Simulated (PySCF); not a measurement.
## ²⁹Si chemical shifts

All values are calculated (PySCF): GFN2-xTB geometry, shieldings: GIAO PBE0/pcSseg-1. In vacuum, one computed conformer, equivalent nuclei averaged, non-relativistic Hamiltonian.

Shieldings were converted by a linear fit to measured shifts: ²⁹Si (scatter 8.9 ppm rms, 25.8 ppm with the 6 outliers that the fit left out vs TMS, solution or neat liquid). A few per cent of atoms miss by over 2 rms, more outside the fitted compound classes.

(1) Give the ²⁹Si shifts of `C#C[C@@H](C)[Si@@H](C#C)[SiH2]P`, `O[Si@@H]([SiH3])[Si@H](F)[SiH3]`, `ClC1=C[SiH2]CCC1`, `CC/C(=C\[SiH2]CF)CC#N`, `[SiH3]Cc1ccn([SiH3])c1`.

(2) Order these by ²⁹Si shift, lowest first.
A. Cl[Si@@H]1CC=CCC1
B. C/C(CCl)=C1\C[SiH2]1
C. C[C@H]1C=C1[SiH2]CCl

Answers

(1) 
| compound | environment | δ (ppm) |
| --- | --- | --- |
| [CH:1]#[C:2][C@@H:3]([CH3:4])[Si@@H:5]([C:6]#[CH:7])[SiH2:8][PH2:9] | Si5: silicon bonded to 2 C, Si, H | -50.7 |
| [CH:1]#[C:2][C@@H:3]([CH3:4])[Si@@H:5]([C:6]#[CH:7])[SiH2:8][PH2:9] | Si8: silicon bonded to P, Si, 2 H | -84.7 |
| [OH:1][Si@@H:2]([SiH3:3])[Si@H:4]([F:5])[SiH3:6] | Si4: silicon bonded to F, 2 Si, H | 12.5 |
| [OH:1][Si@@H:2]([SiH3:3])[Si@H:4]([F:5])[SiH3:6] | Si2: silicon bonded to O, 2 Si, H | -23.7 |
| [OH:1][Si@@H:2]([SiH3:3])[Si@H:4]([F:5])[SiH3:6] | Si3: silicon bonded to Si, 3 H | -103.3 |
| [OH:1][Si@@H:2]([SiH3:3])[Si@H:4]([F:5])[SiH3:6] | Si6: silicon bonded to Si, 3 H | -104.4 |
| ClC1=C[SiH2]CCC1 | silicon bonded to 2 C, 2 H, in a 6-membered ring | -53.9 |
| CC/C(=C\[SiH2]CF)CC#N | silicon bonded to 2 C, 2 H | -58.0 |
| [SiH3:1][CH2:2][c:3]1[cH:4][cH:5][n:6]([SiH3:7])[cH:8]1 | Si7: silicon bonded to N, 3 H | -49.6 |
| [SiH3:1][CH2:2][c:3]1[cH:4][cH:5][n:6]([SiH3:7])[cH:8]1 | Si1: silicon bonded to C, 3 H | -60.5 |

(2) B (-126.3 ppm, silicon bonded to 2 C, 2 H, in a 3-membered ring), C (-52.5 ppm, silicon bonded to 2 C, 2 H), A (-5.8 ppm, silicon bonded to 2 C, Cl, H, in a 6-membered ring).

Timing: 8 timed runs behind this (PBE0/pcSseg-1 NMR shielding; inputs of 15 to 22 atoms) needed 28 s to 1.7 min of wall time each (median 52 s), on one thread of various Arm Neoverse processors. The hosts were shared with other jobs.
